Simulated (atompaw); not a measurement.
What the settings do to the PAW (atompaw) potential of manganese

Base potential:

```json
{
 "Element": "manganese",
 "Generator": "atompaw 4.2.0.5",
 "Type": "PAW",
 "Functional": "PBEsol",
 "Relativity": "scalar-relativistic",
 "Frozen core": "[Ne] 3s2",
 "Valence charge": "13",
 "Reference configuration": "3p6 3d4 4s0 4p0 (charge +3)",
 "Partial waves": "4s (bound, empty): rc 1.75 bohr; 4s channel at -1.85 Ry: rc 1.75 bohr; 3p (bound): rc 1.15 bohr; 4p (bound, empty): rc 1.75 bohr; 3d (bound): rc 1.75 bohr; 3d channel at -2.7 Ry: rc 1.75 bohr",
 "Local potential": "vpsmatchnc scheme with l = 3 at 0.5 Ry, radius 1.25 bohr",
 "Core correction": "smooth core density matched at 0.95 bohr",
 "Augmentation charge": "sinc compensation charge, radius 1.55 bohr; PAW radius 1.75 bohr; waves and projectors: custom polynom2 7 10 vanderbiltortho"
}
```

All-electron outer shells of the reference configuration (PBEsol, scalar-relativistic, ld1.x):

```json
{"shell": "3s", "level (eV)": "-121.55", "outermost node (bohr)": "0.34", "outermost maximum (bohr)": "0.74"}
{"shell": "3p", "level (eV)": "-90.14", "outermost node (bohr)": "0.31", "outermost maximum (bohr)": "0.75"}
{"shell": "3d", "level (eV)": "-41.16", "outermost node (bohr)": "–", "outermost maximum (bohr)": "0.74"}
{"shell": "4s", "level (eV)": "-29.88", "outermost node (bohr)": "1.02", "outermost maximum (bohr)": "2.10"}
{"shell": "4p", "level (eV)": "-23.14", "outermost node (bohr)": "1.10", "outermost maximum (bohr)": "2.38"}
```

Cutoffs, loose and tight: the cutoffs (Ry, on a coarse ladder) from which the occupation-weighted sum of valence levels, in a spherical-Bessel basis at the reference potential, stays within 10 and 1 mRy of its value at 400 Ry. They see the waves, projectors and local potential, not the compensation charge or the core. A dash means not determined.

A true bound ghost makes a file unfit for plane-wave use even where its test errors are small: the radial tests pick states by their node count and pass the ghost by.

```csv
change,outcome,"cutoff, loose","cutoff, tight",bound ghosts
base,generated,over 300 Ry,over 300 Ry,s
reference 3p6 3d5 4s2 4p0,generated,over 300 Ry,over 300 Ry,s
"local potential ultrasoft scheme with l = 3 at 0.5 Ry, radius 1.25 bohr",generated,over 300 Ry,over 300 Ry,s
core correction smooth core density matched at 1.34 bohr,generated,over 300 Ry,over 300 Ry,s
wave 4s channel at -1.85 Ry: rc 1.75 bohr becomes 4s channel at -1.85 Ry: rc 1.44 bohr,failed: atompaw: The overlap operator has at least one negative eigenvalue!,–,–,–
"augmentation sinc compensation charge, radius 1.40 bohr; PAW radius 1.75 bohr; waves and projectors: custom polynom2 7 10 vanderbiltortho",generated,over 300 Ry,over 300 Ry,s
wave 4s channel at -1.85 Ry: rc 1.75 bohr becomes 4s channel at -1.85 Ry: rc 1.46 bohr,failed: atompaw: The overlap operator has at least one negative eigenvalue!,–,–,–
```

What comes out with this change to the base: augmentation sinc compensation charge, radius 1.55 bohr; PAW radius 1.75 bohr; waves and projectors: custom rrkj gramschmidtortho?

outcome: generated; cutoff, loose: 60 Ry; cutoff, tight: 110 Ry; bound ghosts: s.

What comes out with this change to the base: all radii scaled by about 1.17 (s 2.04, p 1.34, d 2.04 bohr); local potential vpsmatchnc scheme with l = 3 at 0.5 Ry, radius 1.46 bohr; augmentation sinc compensation charge, radius 1.80 bohr; PAW radius 2.04 bohr; waves and projectors: custom polynom2 7 10 vanderbiltortho; core correction smooth core density matched at 1.10 bohr?

outcome: generated; cutoff, loose: 180 Ry; cutoff, tight: over 300 Ry; bound ghosts: s.

Run times: 9 timed runs behind this (2 unconverged or failed) lasted 0.8 to 5.1 s of wall time each (median 1.1 s), on one thread (processor not recorded).
